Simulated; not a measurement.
**A rate constant, worked out**

An elementary step of C2H8OSi, closed shell (C₂H₆Si (C[Si]C) + H₂O → C₂H₈OSi (C[SiH](C)O); H–O broken or loosened, Si–H, Si–O formed or tightened). The start structure is the complex of the reactants, bound by 0.49 eV, and the electronic barrier above it is 0.768 eV by CCSD(T) at an estimated basis limit (MP2 extrapolated from triple and quadruple zeta, plus CCSD(T) − MP2 in triple zeta). Computed with an electronic-structure code (basis: def2-TZVPP and def2-QZVPP); correlated methods freeze the cores. Extrapolation: Hartree–Fock as exp(−7.88 √X), correlation as X^−2.97. Harmonic wavenumbers at PBE0-D4/def2-TZVP, in cm⁻¹:

Start: 110, 142, 175, 191, 201, 259, 286, 469, 560, 613, 623, 714, 716, 757, 858, 1247, 1258, 1432, 1440, 1445, 1459, 1606, 2995, 3014, 3076, 3089, 3105, 3120, 3764, 3888.

Saddle: 1420i, 126, 161, 180, 198, 259, 351, 491, 652, 667, 679, 723, 775, 809, 871, 1139, 1258, 1264, 1432, 1441, 1444, 1458, 1862, 3024, 3032, 3105, 3114, 3128, 3141, 3794.

Q: Work out the transition-state-theory rate constant at 800 K from these numbers alone (harmonic vibrations; rotation, path degeneracy and anharmonicity left out), and the Wigner tunnelling factor. Use 1 cm⁻¹ = 1.2398 × 10⁻⁴ eV and k_B = 8.617 × 10⁻⁵ eV/K.

A: Zero-point energies, half the sums: start 42612/2 cm⁻¹ = 2.6416 eV; saddle, real modes only, 40578/2 cm⁻¹ = 2.5155 eV.
Barrier with zero-point energy: 0.768 + 2.5155 − 2.6416 = 0.6419 eV.
k_BT = 0.06894 eV, so the barrier is 9.31 k_BT.
Vibrational partition functions from the zero-point level, ln q = −Σ ln(1 − exp(−hν/k_BT)): start 12.458, saddle 10.656.
k = (k_BT/h) exp(ln q‡ − ln q) exp(−E0/k_BT), with log₁₀(k_BT/h in s⁻¹) = 13.22: log₁₀ k = 13.22 + (-1.802 − 9.31)/2.3026 = 8.39, so k ≈ 2 × 10^(8) s⁻¹.
Wigner factor: 1 + (hν‡/k_BT)²/24 = 1 + (2.55)²/24 = 1.27. A change of 1 kcal/mol (0.043 eV) in the barrier would change k by a factor of 1.9 at this temperature.

T1 diagnostic: at most 0.014. The restricted Hartree–Fock reference is unstable towards an unrestricted one at one or more of these structures.

Losses and insertions of silylenes and their heavier kin drive the gas-phase chemistry of silicon and germanium vapour deposition.

For scale, one of the runs: CCSD(T)/def2-TZVPP, 247 basis functions, launched by `dft run in.yaml --threads 4 --pin off --events-out ev --progress --plain --max-ram 9574MiB`. Hardware: 4 CPU threads of an Intel Xeon, shared host. Wall time 2.1 min; peak host memory 5.1 GiB.
